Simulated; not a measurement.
The cluster Si3C5⁺. Charge 1, multiplicity 2. Geometry PBE-D4/def2-SVP; atoms count from 1.

Cartesian coordinates in Å:
```
Si 0.581 1.885 1.680
Si -2.379 1.004 -0.209
Si 1.367 -2.196 -1.118
C -0.506 0.814 0.414
C 0.902 0.431 0.700
C -0.050 -1.070 -0.839
C 1.159 -0.711 -0.067
C -1.073 -0.157 -0.561
```

The structure comes from a short search, and lower isomers may exist.

(1) Estimate the Mulliken populations from the PBE0/def2-TZVP orbitals of the program.

(2) Where does the spin sit?

(3) And the Mayer bond orders between heavy atoms (over 0.3)?

Answers

(1) 
```
atom  charge (e)  spin (α − β)
 Si1        0.48          0.06
 Si2        0.48          0.06
 Si3        0.53          0.17
  C4       -0.07          0.18
  C5       -0.16          0.01
  C6       -0.06          0.26
  C7       -0.06          0.26
  C8       -0.16          0.01
```
Mulliken values depend strongly on the basis.

(2) Summed by element: Si 0.29, C 0.71, of 1 unpaired in all. Largest on single atoms: C6 0.26, C7 0.26, C4 0.18.

(3) Si1–C4 0.71 (1.98 Å); Si1–C5 1.21 (1.78 Å); Si2–C4 0.71 (1.98 Å); Si2–C8 1.21 (1.78 Å); Si3–C6 1.07 (1.83 Å); Si3–C7 1.07 (1.83 Å); C4–C5 0.97 (1.49 Å); C4–C8 0.97 (1.49 Å); C5–C7 1.34 (1.40 Å); C6–C7 1.02 (1.48 Å); C6–C8 1.34 (1.40 Å).
